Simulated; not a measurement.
Reaction (cleavage of the Si–B bond): `C[SiH2]B(F)S` + `OB(O)O` → `C[SiH2]OB(O)O` + `FBS`

Program: an electronic-structure code. Geometries: PBE0-D4/def2-TZVP. ΔE: electronic, gas phase. CCSD(T)/CBS adds triple-zeta CCSD(T) − MP2 to the extrapolated MP2 energy (def2 sets, frozen cores). This one scheme is used for every species. Functionals use def2-TZVPP. B3LYP here is the variant with VWN-RPA as its local correlation; programs differ in this. One conformer a species, not always the lowest.

Is it downhill or uphill in electronic energy at CCSD(T)/CBS, and by how much? (Best estimate.)

Computed: Downhill: ΔE = -118.4 kJ/mol.

What do these levels give: B3LYP-D4, PBE, r2SCAN, CCSD/def2-TZVPP, MP2/CBS(def2), CCSD/CBS(def2)? (Best estimate.)

Computed: B3LYP-D4 -118.8, PBE -96.1, r2SCAN -113.8, CCSD/def2-TZVPP -122.4, MP2/CBS(def2) -124.3, CCSD/CBS(def2) -122.3 kJ/mol.

Largest T1 diagnostic among the species: 0.014.

In def2-TZVPP, CCSD(T) changes the Hartree–Fock value by +26.3 kJ/mol (the triples alone add +3.9 kJ/mol) and MP2 changes it by +20.4 kJ/mol. From PBE to PBE0 (25 % exact exchange), in def2-TZVPP and without D4, ΔE moves by −8.3 kJ/mol.

Wall-clock times of runs on species here: PBE0-D4/def2-TZVP vibrational analysis (2 runs), 15 s to 2.4 min each. They ran on 2 to 4 threads of Arm Neoverse V1 (where recorded). Some shared hosts; development build.
